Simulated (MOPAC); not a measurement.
A run for MOPAC: AM1 on BH5O (SMILES B.O), a point of a bond scan (R = 1.619 Å).

```
AM1 1SCF PRECISE CHARGE=0 THREADS=1
BH5O

B      0.87513279 1     0.07069672 1     0.37828373 1
H      1.38807901 1    -1.46485557 1     0.38371447 1
H      1.39181257 1     0.79226646 1    -0.43629301 1
H      0.66168382 1     0.56389214 1     1.45036929 1
O     -0.73148871 1    -0.11392393 1    -0.23247977 1
H     -0.68942515 1    -0.48883268 1    -1.12209752 1
H     -1.14291849 1     0.75733131 1    -0.30586579 1
```

It printed:

```
*******************************************************************************
 **                                                                           **
 **                              MOPAC v23.2.5                                **
 **                                                                           **
 *******************************************************************************
 ** MOPAC's Digital Object Identifier: https://doi.org/10.5281/zenodo.6511958 **
 **                                                                           **
 ** Please cite the open-source release paper for use of this MOPAC version:  **
 ** J. E. Moussa and J. J. P. Stewart (2026)                                  **
 ** MOPAC: An open-source semiempirical molecular orbital program             **
 ** J. Open Source Softw., 11(119), 8025, https://doi.org/10.21105/joss.08025 **
 *******************************************************************************

                              AM1 CALCULATION RESULTS

 *******************************************************************************
 *  AM1        - The AM1 Hamiltonian to be used
 *
 *
 *
 *                 CHARGE ON SYSTEM = 0
 *
 *
 *
 *  PRECISE    - TIGHTER CRITERIA TO BE USED
 *  1SCF       - DO 1 SCF AND THEN STOP
 *  THREADS=1  - MULTI-THREADING NOT USED
 *  T=         - A TIME OF 172800.0 SECONDS REQUESTED
 *  DUMP=N     - RESTART FILE WRITTEN EVERY 7200.0 SECONDS REQUESTED
 *******************************************************************************
AM1 1SCF PRECISE CHARGE=0 THREADS=1
 BH5O

   ATOM   CHEMICAL          X               Y               Z
  NUMBER   SYMBOL      (ANGSTROMS)     (ANGSTROMS)     (ANGSTROMS)

     1       B          0.87513279  *   0.07069672  *   0.37828373  *
     2       H          1.38807901  *  -1.46485557  *   0.38371447  *
     3       H          1.39181257  *   0.79226646  *  -0.43629301  *
     4       H          0.66168382  *   0.56389214  *   1.45036929  *
     5       O         -0.73148871  *  -0.11392393  *  -0.23247977  *
     6       H         -0.68942515  *  -0.48883268  *  -1.12209752  *
     7       H         -1.14291849  *   0.75733131  *  -0.30586579  *



          CARTESIAN COORDINATES

    NO.       ATOM           X           Y           Z

     1         B          0.8751      0.0707      0.3783
     2         H          1.3881     -1.4649      0.3837
     3         H          1.3918      0.7923     -0.4363
     4         H          0.6617      0.5639      1.4504
     5         O         -0.7315     -0.1139     -0.2325
     6         H         -0.6894     -0.4888     -1.1221
     7         H         -1.1429      0.7573     -0.3059

  H: (AM1): M.J.S. DEWAR ET AL, J. AM. CHEM. SOC. 107 3902-3909 (1985)
  B: (AM1): M.J.S. DEWAR ET AL, ORGANOMETALLICS, 7, 513-521 (1988)
  O: (AM1): M.J.S. DEWAR ET AL, J. AM. CHEM. SOC. 107 3902-3909 (1985)

           Empirical Formula: H5 O B  =     7 atoms



      MOLECULAR POINT GROUP   :   C1


      RHF CALCULATION, NO. OF DOUBLY OCCUPIED LEVELS = 7


 -------------------------------------------------------------------------------
 AM1 1SCF PRECISE CHARGE=0 THREADS=1
 BH5O



     1SCF WAS SPECIFIED, SO BFGS WAS NOT USED
     SCF FIELD WAS ACHIEVED


                              AM1 CALCULATION
                                                       MOPAC v23.2.5 Linux




          FINAL HEAT OF FORMATION =        -12.26761 KCAL/MOL =     -51.32770 KJ/MOL


          COSMO AREA              =         77.90 SQUARE ANGSTROMS
          COSMO VOLUME            =         58.35 CUBIC ANGSTROMS

          IONIZATION POTENTIAL    =          9.285654 EV
          HOMO LUMO ENERGIES (EV) =         -9.286  1.472
          NO. OF FILLED LEVELS    =          7
          MOLECULAR WEIGHT        =         31.8489         POINT GROUP:  C1

          MOLECULAR DIMENSIONS (Angstroms)

            Atom       Atom       Distance
            H     7    H     2     3.43796
            H     6    H     4     2.97692
            H     3    O     5     1.94342


          SCF CALCULATIONS        =          1





   ATOM   CHEMICAL          X               Y               Z
  NUMBER   SYMBOL      (ANGSTROMS)     (ANGSTROMS)     (ANGSTROMS)

     1       B          0.87513279  *   0.07069672  *   0.37828373  *
     2       H          1.38807901  *  -1.46485557  *   0.38371447  *
     3       H          1.39181257  *   0.79226646  *  -0.43629301  *
     4       H          0.66168382  *   0.56389214  *   1.45036929  *
     5       O         -0.73148871  *  -0.11392393  *  -0.23247977  *
     6       H         -0.68942515  *  -0.48883268  *  -1.12209752  *
     7       H         -1.14291849  *   0.75733131  *  -0.30586579  *

                             CARTESIAN COORDINATES

   1    B        0.875132790     0.070696720     0.378283730
   2    H        1.388079010    -1.464855570     0.383714470
   3    H        1.391812570     0.792266460    -0.436293010
   4    H        0.661683820     0.563892140     1.450369290
   5    O       -0.731488710    -0.113923930    -0.232479770
   6    H       -0.689425150    -0.488832680    -1.122097520
   7    H       -1.142918490     0.757331310    -0.305865790


           Empirical Formula: H5 O B  =     7 atoms



      MOLECULAR POINT GROUP   :   C1


                  EIGENVALUES
 -38.97444 -21.15120 -20.39721 -16.88947 -14.44164 -10.77132  -9.28565   1.47225
   2.83917   4.41855   4.66948   5.68159   6.38501


              NET ATOMIC CHARGES AND DIPOLE CONTRIBUTIONS

  ATOM NO.   TYPE          CHARGE      No. of ELECS.   s-Pop       p-Pop
    1          B           0.103135        2.8969     1.28447     1.61239
    2          H          -0.149593        1.1496     1.14959
    3          H          -0.121464        1.1215     1.12146
    4          H          -0.089363        1.0894     1.08936
    5          O          -0.243835        6.2438     1.81439     4.42944
    6          H           0.252629        0.7474     0.74737
    7          H           0.248491        0.7515     0.75151
 DIPOLE           X         Y         Z       TOTAL
 POINT-CHG.    -3.004     0.827    -1.911     3.655
 HYBRID        -0.354     0.416    -0.711     0.897
 SUM           -3.358     1.243    -2.622     4.438


          ATOMIC ORBITAL ELECTRON POPULATIONS

     Atom    s        px        py        pz
    1  B   1.28447   0.31187   0.64791   0.65261
    2  H   1.14959
    3  H   1.12146
    4  H   1.08936
    5  O   1.81439   1.68166   1.37813   1.36964
    6  H   0.74737
    7  H   0.75151

 **********************
 *                    *
 * JOB ENDED NORMALLY *
 *                    *
 **********************




 == MOPAC DONE ==
```

The run finished.

Cost: about 0.010 core-seconds (a rough figure).
